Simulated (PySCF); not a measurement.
C4H13BiN2Te, SMILES C[N](C)[Bi]([TeH])[N](C)C, singlet, GFN2-xTB optimised geometry.

```
21

Bi     0.67     0.82     0.00
N      0.67    -0.75    -1.50
C      1.91    -1.48    -1.57
C      0.24    -0.32    -2.81
H      1.78    -2.37    -2.20
H      2.74    -0.89    -2.01
H      2.21    -1.80    -0.58
H      0.96     0.36    -3.30
H      0.11    -1.19    -3.45
H     -0.72     0.19    -2.72
N      0.69    -0.50     1.68
C      1.96    -0.63     2.36
C      0.02    -1.77     1.54
H      1.80    -1.07     3.35
H      2.69    -1.25     1.82
H      2.39     0.36     2.50
H      0.56    -2.48     0.90
H     -0.10    -2.23     2.53
H     -0.97    -1.61     1.12
Te    -2.10     0.82     0.00
H     -2.21     2.48     0.00
```

Density from PBE0/def2-SVP, def2 effective core potentials past Kr in PySCF 2.14.0 at that geometry. The core electrons that the potentials of Bi, Te replace are not part of the density.

Minimum of the electron density along straight lines between bonded atoms, close to the bond critical point (lines longer than 1.1 times the sum of covalent radii, or with two minima, are not listed):

```
bond      length / Å  ρ at the minimum / e bohr⁻³  ∇²ρ there / e bohr⁻⁵  position (fraction from the first atom)
--------  ----------  ---------------------------  --------------------  ---------------------------------------
Bi1–N2         2.177                        0.099                  0.28                                     0.52
N2–C3          1.440                        0.277                 -0.79                                     0.60
N2–C4          1.440                        0.276                 -0.79                                     0.61
C3–H5          1.095                        0.275                 -1.01                                     0.63
C3–H6          1.106                        0.269                 -0.95                                     0.62
C3–H7          1.088                        0.280                 -1.04                                     0.63
C4–H8          1.105                        0.269                 -0.94                                     0.62
C4–H9          1.094                        0.275                 -1.01                                     0.63
C4–H10         1.090                        0.280                 -1.06                                     0.64
Bi1–N11        2.143                        0.104                  0.31                                     0.52
N11–C12        1.440                        0.276                 -0.79                                     0.61
N11–C13        1.438                        0.275                 -0.79                                     0.61
C12–H14        1.095                        0.276                 -1.02                                     0.63
C12–H15        1.104                        0.271                 -0.96                                     0.62
C12–H16        1.091                        0.278                 -1.03                                     0.62
C13–H17        1.099                        0.274                 -0.99                                     0.62
C13–H18        1.095                        0.275                 -1.01                                     0.63
C13–H19        1.088                        0.280                 -1.05                                     0.63
Bi1–Te20       2.769                   (withheld)            (withheld)                                     0.48
Te20–H21       1.658                   (withheld)                  0.04                                     0.62
```

Question: Some entries are withheld; supply them.

Answer: 
- Bi1–Te20, ρ at the minimum / e bohr⁻³: 0.066
- Bi1–Te20, ∇²ρ there / e bohr⁻⁵: 0.02
- Te20–H21, ρ at the minimum / e bohr⁻³: 0.129
